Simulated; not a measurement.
Reactions of CH7FGeSi (`C[SiH2][GeH2][F]`).

Gas-phase electronic energies from the program, PBE0-D4/def2-TZVP geometries. CCSD(T)/CBS is the MP2 limit (def2-TZVPP, def2-QZVPP) plus CCSD(T) − MP2 in def2-TZVPP, frozen cores. This one scheme is used for every species. Functionals use def2-TZVPP. Elements past krypton have def2 core potentials. For Ge, Te outer-core shells are correlated without core-valence functions, which leaves a few kJ/mol of doubt a bond. Scalar relativity is left out up to krypton. Each species was taken in one conformer, which may not be the lowest.

```csv
reaction,PBE0-D4 (eV),PBE-D4 (eV),r2SCAN-D4 (eV)
`C[SiH2][GeH2][F]` + `[GeH3][SiH]1BO1` → `CB1O[SiH]1[GeH3]` + `[F][GeH2][SiH3]`,-0.20,-0.20,-0.20
`C[SiH2][GeH2][F]` + silanol → `[F][GeH2][O][SiH3]` + `C[SiH3]`,-0.31,-0.25,-0.41
`C[SiH2][GeH2][F]` + `[NH2][GeH3]` → `[F][GeH2][NH][GeH3]` + `C[SiH3]`,-0.10,-0.04,-0.15
`C[SiH2][GeH2][F]` + `N=C[SiH3]` → `[F][GeH2]/[N]=C/[SiH3]` + `C[SiH3]`,0.07,0.08,-0.01
`C[SiH2][GeH2][F]` + `OC(F)(F)F` → `[F][GeH2][O]C(F)(F)F` + `C[SiH3]`,-0.15,-0.12,-0.26
`C[SiH2][GeH2][F]` + `C[NH][AlH2]` → `C[SiH2][N](C)[AlH2]` + `[F][GeH3]`,-0.29,-0.23,-0.35
`C[SiH2][GeH2][F]` + `BO` → `B[O][GeH2][F]` + `C[SiH3]`,-0.11,-0.06,-0.21
`C[SiH2][GeH2][F]` + NH₃ → `C[SiH2]N` + `[F][GeH3]`,-0.21,-0.15,-0.28
`C[SiH2][GeH2][F]` + `C=C=N` → `C=C=NC` + `[F][GeH2][SiH3]`,0.66,0.64,0.68
`C[SiH2][GeH2][F]` + `[SiH3][TeH]` → `C[SiH2][Te][SiH3]` + `[F][GeH3]`,-0.54,-0.49,-0.53
```

Give the CCSD(T)/CBS values in the same order. (An estimate is asked.)

The program gave: -0.16, -0.45, -0.25, -0.03, -0.29, -0.41, -0.25, -0.31, 0.67, -0.59 eV.

Largest T1 diagnostic: 0.015, for `[GeH3][SiH]1BO1`.

Wall times of runs on species here (4 to 15 atoms): PBE-D4/def2-TZVPP single point (24 runs), 0.6 to 6 s each on 2 to 4 threads; PBE0-D4/def2-TZVP vibrational analysis (20 runs), 7.5 s to 2.9 min each on 2 to 4 threads, plus one NVIDIA H100 GPU for one of the runs. They ran on various AMD EPYC and Arm Neoverse processors (where recorded). Some hosts and some GPUs were shared, so the times are rough. The program was a development build.
